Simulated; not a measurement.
Species: Zr4+. Configuration: [Kr] (the NIST ground configuration). Calculated with a radial shooting solver on a logarithmic mesh with Libxc functionals: scalar-relativistic Kohn-Sham, exchange-only LDA, spin-polarised, spherical densities, point nucleus.

Local quantities along the radius. ELF = 1/(1 + alpha^2) is the electron localisation function; alpha = (tau - tau_W)/tau_unif compares the Pauli kinetic energy density with that of the uniform gas (summed over spins). tau is taken from the large components.

```
   r/bohr * ELF (the largest magnitude, 1, reaches the edge; | marks zero)
 0.002731 |                                                      *
 0.003104 |                                                      *
 0.003528 |                                                      *
 0.004009 |                                                      *
 0.004557 |                                                      *
 0.005221 |                                                      *
 0.005934 |                                                      *
 0.006744 |                                                      *
 0.007665 |                                                      *
 0.008711 |                                                      *
 0.009901 |                                                      *
  0.01125 |                                                      *
  0.01289 |                                                      *
  0.01465 |                                                      *
  0.01665 |                                                     *
  0.01893 |                                                     *
  0.02151 |                                                    *
  0.02445 |                                                   *
  0.02779 |                                                 *
  0.03184 |                                            *
  0.03618 |                                    *
  0.04113 |                            *
  0.04674 |                    *
  0.05312 |                *
  0.06038 |                *
  0.06862 |                    *
  0.07862 |                           *
  0.08936 |                                  *
   0.1016 |                                       *
   0.1154 |                                         *
   0.1312 |                                         *
   0.1491 |                                     *
   0.1695 |                             *
   0.1942 |                   *
   0.2207 |              *
   0.2508 |                *
    0.285 |                        *
    0.324 |                                 *
   0.3682 |                                       *
   0.4185 |                                          *
   0.4794 |                                         *
   0.5449 |                                    *
   0.6193 |                         *
   0.7039 |              *
      0.8 |          *
   0.9093 |                *
    1.033 |                              *
    1.184 |                                          *
    1.346 |                                              *
    1.529 |                                              *
    1.738 |                                           *
    1.976 |                                    *
    2.245 |                        *
    2.552 |          *
    2.924 |  *
    3.323 |*
    3.777 *
    4.293 *
```

On this mesh the ELF has minima near r = 0.060, 0.22, 0.80 bohr, which separate the shells, and maxima near 0.12 (0.77), 0.42 (0.78), 1.3 (0.85).

Self-consistent cycle (total energy in hartree, residual of the potential): 1: -3577.526567, 1e+01; 2: -3585.073997, 7e+00; 3: -3588.226983, 4e-01; 4: -3588.249099, 3e-01; 5: -3588.255027, 7e-02; 6: -3588.255932, 7e-03; 7: -3588.255925, 2e-03; 8: -3588.255920, 1e-04; 9: -3588.255920, 7e-05; 10: -3588.255920, 3e-05; 11: -3588.255920, 5e-08; 12: -3588.255920, 3e-07; 13: -3588.255920, 9e-09; 14: -3588.255920, 2e-09.

Time and hardware: the calculation behind this took 0.26 s (wall time) on one thread (processor not recorded).
